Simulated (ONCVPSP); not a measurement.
## Before and after: ONCV potential for nobelium (No)

ONCVPSP 4.0.1 input, shortened (lines: element, Z, core and valence counts, functional; n l f; lmax; l rc ep ncon nbas qcut; lloc lpopt rc5 dvloc0; l nproj debl; icmod fcfact rcfact), Wu-Cohen, scalar-relativistic:

```
  No 102.00   14    4  -118130      upf
    1    0    2.00
    2    0    2.00
    2    1    6.00
    3    0    2.00
    3    1    6.00
    3    2   10.00
    4    0    2.00
    4    1    6.00
    4    2   10.00
    4    3   14.00
    5    0    2.00
    5    1    6.00
    5    2   10.00
    5    3   13.00
    6    0    2.00
    6    1    6.00
    6    2    1.50
    7    0    1.50
    3
    0    2.20    0.00    5    9    6.00
    1    1.55    0.00    3    7    5.90
    2    2.50    0.00    5    9    3.80
    3    2.70    0.46    4    7    3.60
    4    5    1.10   -1.00
    0    2    2.70
    1    3    3.00
    2    1    1.40
    3    3    0.40
    1    0.45    0.00
```

Change: d: qcut 2.4.

Cutoffs: the cutoffs (Ha) at which the residual kinetic energy of the hardest occupied pseudo-wave falls to 1 and 0.1 mHa per electron; they do not see the model core or the augmentation charge, which bear on the density cutoff. Errors are all-electron minus pseudo energies relative to the spin-unpolarised reference configuration.

Question: Predict the effect on cutoff, ghosts and configuration errors.

Answer: The potential gets harder (17 Ha and 64 Ha → 23 Ha and 64 Ha); both files keep a bound ghost (f, s); the errors of the 3 common tests hardly move.

```csv
quantity,base,changed
"cutoff, loose",17 Ha,23 Ha
"cutoff, tight",64 Ha,64 Ha
loose cutoff by channel,"s 13 Ha, p 17 Ha, d 6.6 Ha","s 13 Ha, p 17 Ha, d 23 Ha"
bound ghosts,"s, f","s, f"
GHOST(+) flags under 300 eV,"d at 25.4 eV, f at 126.9 eV, p at 189.5 eV","d at 28.3 eV, f at 126.9 eV, p at 189.5 eV"
tests with a reliable result,3 of 4,3 of 4
"error for 6s2 6p6 6d1 7s2, meV [ΔE -1.85 eV]",+1.3,+1.5
"error for 6s2 6p6 6d1 7s1, meV [ΔE 6.03 eV]",-11,-11
"error for 6s2 6p6 6d2 7s0, meV [ΔE 9.44 eV]",-17,-16
s: phases at 2.23 bohr within 0.05 rad from the reference energy up to (Ha; the scan ends near 5),4.9,4.9
p: phases at 1.58 bohr within 0.05 rad from the reference energy up to (Ha; the scan ends near 5),to the end of the scan,to the end of the scan
d: phases at 2.53 bohr within 0.05 rad from the reference energy up to (Ha; the scan ends near 5),0.7,0.8
f: phases at 2.74 bohr within 0.05 rad from the reference energy up to (Ha; the scan ends near 5),2.9,2.9
"rms error of d²Exc/dni dnj with the model core, mHa",1.85,1.85
```

Base: The cutoffs count occupied waves only; projector 3 of the f channel, the hardest unoccupied one, needs 43 Ha at the loose tolerance. A true bound ghost makes a file unfit for plane-wave use even where its test errors are small: the radial tests pick states by their node count and pass the ghost by.

Run times: of two timed runs behind this, the shorter needed 8.7 s of wall time and the longer 9.3 s, on one thread (processor not recorded).
